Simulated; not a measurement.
Species: BH2 (charge -1, singlet). SMILES: [BH2-]
Geometry: optimised at B3LYP-D3(BJ)/def2-TZVP.

Computed values are from the program. Cores are frozen in MP2, double hybrids, RPA and coupled cluster. Open shells: UHF or UKS. Spin-orbit coupling is left out. No relativistic terms. CBS(X,Y): correlation extrapolated as X^-3; Hartree-Fock from the larger set.

The total energy is -25.8800 Eh at CCSD(T)/CBS(aug-cc-pVTZ,aug-cc-pVQZ), the zero-point energy is 7.9 kcal/mol at B3LYP-D3(BJ)/def2-TZVP, harmonic and the highest harmonic wavenumber is 2188 cm⁻¹ at B3LYP-D3(BJ)/def2-TZVP. The entropy, 298 K, 1 atm is 45.6 cal/(mol K), RRHO at B3LYP-D3(BJ)/def2-TZVP and the T1 diagnostic comes out as 0.012 at CCSD/aug-cc-pVQZ.

In the largest basis the restricted Hartree-Fock reference is not the lowest determinant (it is unstable towards a spin-unrestricted solution).
